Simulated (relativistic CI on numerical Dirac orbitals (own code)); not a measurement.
# Charge states of fermium

Calculated at this level of theory: Dirac-Coulomb-Breit CI, separate exchange-only KLI orbitals for each configuration, model QED (radiative potential, 1s self-energy scaled to tabulated hydrogen-like ionisation energies), valence Slater integrals scaled by 0.9 (own radial code, finite nucleus).

Each species is treated in one configuration, given outside its closed core. Radial values are for the open shell of highest l, unscaled and averaged over j; ζ includes the Breit term. Labels give the leading LS character, summed over repeated terms.

```tsv
Ion	Configuration	Its lowest level	LS weight (%)	g_J	g√(J(J+1))	ζ (cm⁻¹)	Next level	E (cm⁻¹)
Fm52+	4d10.4f2	3H_4	79	0.839	3.75	56020	3F_2	41389
Fm53+	4d10.4f	2F°_5/2	100	0.848	2.51	57150	2F°_7/2	200690
Fm54+	4d10	1S_0	100		0.00			
Fm55+	4d9	2D_5/2	100	1.191	3.52	272200	2D_3/2	681840
Fm56+	4d8	3F_4	83	1.200	5.37	275500	J = 2 (mixed)	39697
Fm57+	4d7	4F_9/2	53	1.205	5.99	278900	J = 3/2 (mixed)	57763
Fm58+	4d6	J = 4 (mixed)	43	1.212	5.42	282200	J = 2 (mixed)	37220
Fm59+	4d5	J = 5/2 (mixed)	28	1.224	3.62	285600	J = 5/2 (mixed)	647250
Fm60+	4d4	?	?	?	?	?	?	?
Fm61+	4d3	J = 3/2 (mixed)	43	0.759	1.47	292400	4F_5/2	687210
Fm62+	4d2	3F_2	70	0.775	1.90	295900	3P_0	106580
Fm63+	4d	2D_3/2	100	0.789	1.53	299400	2D_5/2	749940
Fm64+	3d10.4s2.4p6	1S_0	100		0.00			
Fm65+	3d10.4s2.4p5	2P°_3/2	100	1.323	2.56	2.604e+06	2P°_1/2	3.9073e+06
Fm66+	3d10.4s2.4p4	3P_2	68	1.327	3.25	2.628e+06	1S_0	106410
Fm67+	3d10.4s2.4p3	J = 3/2 (mixed)	49	1.331	2.58	2.652e+06	4S°_3/2	3.8972e+06
Fm68+	3d10.4s2.4p2	3P_0	68		0.00	2.675e+06	3P_1	3.9434e+06
Fm69+	3d10.4s2.4p	2P°_1/2	100	0.649	0.56	2.699e+06	2P°_3/2	4.0489e+06
Fm70+	3d10.4s2	1S_0	100		0.00			
Fm71+	3d10.4s	2S_1/2	100	1.985	1.72			
Fm72+	3d10	1S_0	100		0.00			
Fm73+	3d9	2D_5/2	100	1.178	3.48	903900	2D_3/2	2.2643e+06
Fm74+	3d8	3F_4	83	1.184	5.30	916100	J = 2 (mixed)	107750
Fm75+	3d7	4F_9/2	52	1.187	5.91	928400	J = 3/2 (mixed)	158880
```

Task: Fill in the row of Fm60+.

Result: Its lowest level 3P_0; LS weight (%) 62; g√(J(J+1)) 0.00; ζ (cm⁻¹) 289000; Next level 5D_1; E (cm⁻¹) 676460.

Run times: 24 timed runs behind this took 0.05 to 0.1 s of wall time each (median 0.07 s), on one thread (processor not recorded).
